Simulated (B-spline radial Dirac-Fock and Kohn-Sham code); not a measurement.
## Magnetic form factor of the 6d shell of Np

System: atomic neptunium in the configuration [Rn] 5f6 6d1 (an excited configuration).

Calculated with a B-spline atomic structure program, using Dirac-Fock orbitals of the configuration average with a finite nucleus. ⟨j_K⟩ is the integral of the 6d radial density with the spherical Bessel function j_K(4πsr), s = sin θ/λ.

| s (Å⁻¹) | ⟨j0⟩ | ⟨j2⟩ | ⟨j4⟩ |
| --- | --- | --- | --- |
| 0 | 1.0000 | 0.0000 | 0.0000 |
| 0.05 | 0.4721 | 0.1684 | 0.0273 |
| 0.1 | 0.0979 | 0.1623 | 0.0861 |
| 0.15 | 0.0114 | 0.0931 | 0.0817 |
| 0.2 | -0.0082 | 0.0512 | 0.0611 |
| 0.25 | -0.0097 | 0.0269 | 0.0440 |
| 0.3 | -0.0059 | 0.0126 | 0.0312 |
| 0.35 | -0.0016 | 0.0045 | 0.0216 |
| 0.4 | 0.0016 | 0.0004 | 0.0144 |
| 0.45 | 0.0034 | -0.0012 | 0.0090 |
| 0.5 | 0.0040 | -0.0014 | 0.0052 |
| 0.6 | 0.0031 | -0.0001 | 0.0010 |
| 0.7 | 0.0014 | 0.0013 | -0.0003 |
| 0.8 | 0.0002 | 0.0019 | -0.0002 |
| 0.9 | -0.0004 | 0.0018 | 0.0003 |
| 1 | -0.0005 | 0.0014 | 0.0008 |
| 1.1 | -0.0002 | 0.0008 | 0.0011 |
| 1.2 | 0.0001 | 0.0004 | 0.0012 |
| 1.4 | 0.0005 | -0.0001 | 0.0009 |
| 1.6 | 0.0006 | -0.0001 | 0.0004 |

Radial moments of the shell: ⟨r²⟩ = 45.60, ⟨r⁴⟩ = 4452, ⟨r⁶⟩ = 728300 in powers of bohr.
